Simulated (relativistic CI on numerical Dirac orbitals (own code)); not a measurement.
Sensitivity of the levels of Rn LXI to α and to the nuclear radius

Calculated at this level of theory: Dirac-Coulomb-Breit CI, KLI orbitals optimised for each configuration, derivatives by finite differences, unscaled Slater integrals, QED left out (own radial code, finite nucleus).

CI space (outside the closed core [Ne]): 3s2.3p6.3d8, 3s2.3p5.3d9, 3s2.3p4.3d10, 3s.3p6.3d9, 3p6.3d10, 3s.3p5.3d10, 3s2.3p6.3d7.4s, 3s2.3p6.3d7.4p. Levels of other configurations are missing.

With x = (α/α₀)² − 1 an excitation energy changes as ω = ω₀ + qx; K = 2q/ω₀ is the relative enhancement. Terms are leading LS components, so labels can repeat. The field-shift factor is F = δν/δ⟨r²⟩ for the transition from the lowest level.

Lowest level 3s2.3p6.3d8 3F_4.

| Level | ω₀ (cm⁻¹) | q (cm⁻¹) | K | F (GHz/fm²) |
| --- | --- | --- | --- | --- |
| 3s2.3p6.3d8 1D_2 | 89966 | 7672 | 0.171 | 0.188 |
| 3s2.3p6.3d8 1S_0 | 292581 | 31040 | 0.212 | 3.5 |
| 3s2.3p6.3d8 3F_3 | 1096016 | 1.149e+06 | 2.1 | 56.6 |
| 3s2.3p6.3d8 3P_2 | 1191314 | 1.155e+06 | 1.94 | 57 |
| 3s2.3p6.3d8 1G_4 | 1238113 | 1.137e+06 | 1.84 | 57.8 |
| 3s2.3p6.3d8 3P_1 | 1246233 | 1.166e+06 | 1.87 | 58.2 |
| 3s2.3p6.3d8 3F_2 | 2262156 | 2.301e+06 | 2.03 | 113 |
| 3s2.3p6.3d8 3P_0 | 2503964 | 2.314e+06 | 1.85 | 115 |
| 3s2.3p5.3d9 3F°_4 | 4704750 | 1.382e+06 | 0.587 | 127 |
| 3s2.3p5.3d9 1D°_2 | 4805876 | 1.397e+06 | 0.581 | 126 |
| 3s2.3p5.3d9 3D°_3 | 4965991 | 1.411e+06 | 0.568 | 130 |
| 3s2.3p5.3d9 1P°_1 | 5073227 | 1.419e+06 | 0.559 | 114 |
| 3s2.3p5.3d9 3D°_2 | 5954318 | 2.537e+06 | 0.852 | 184 |
| 3s2.3p5.3d9 3P°_0 | 6031880 | 2.553e+06 | 0.847 | 183 |
| 3s2.3p5.3d9 3F°_3 | 6045359 | 2.538e+06 | 0.84 | 180 |
| 3s2.3p5.3d9 3P°_1 | 6045541 | 2.542e+06 | 0.841 | 183 |
| 3s2.3p4.3d10 3P_2 | 9730573 | 2.803e+06 | 0.576 | 180 |
| 3s2.3p4.3d10 1S_0 | 9942908 | 2.802e+06 | 0.564 | 234 |
| 3s2.3p5.3d9 3P°_2 | 10232194 | 8.543e+06 | 1.67 | -2030 |
| 3s2.3p5.3d9 3F°_3 | 10296562 | 8.526e+06 | 1.66 | -2020 |
| 3s2.3p5.3d9 3F°_2 | 11174812 | 9.653e+06 | 1.73 | -1960 |
| 3s2.3p5.3d9 3D°_1 | 11501047 | 9.724e+06 | 1.69 | -2000 |
| 3s.3p6.3d9 3D_3 | 12683894 | 9.185e+06 | 1.45 | -23400 |

At this charge energies of transitions that change n are usually good to better than 1 %, and those within a shell (Δn = 0) to a few per cent.
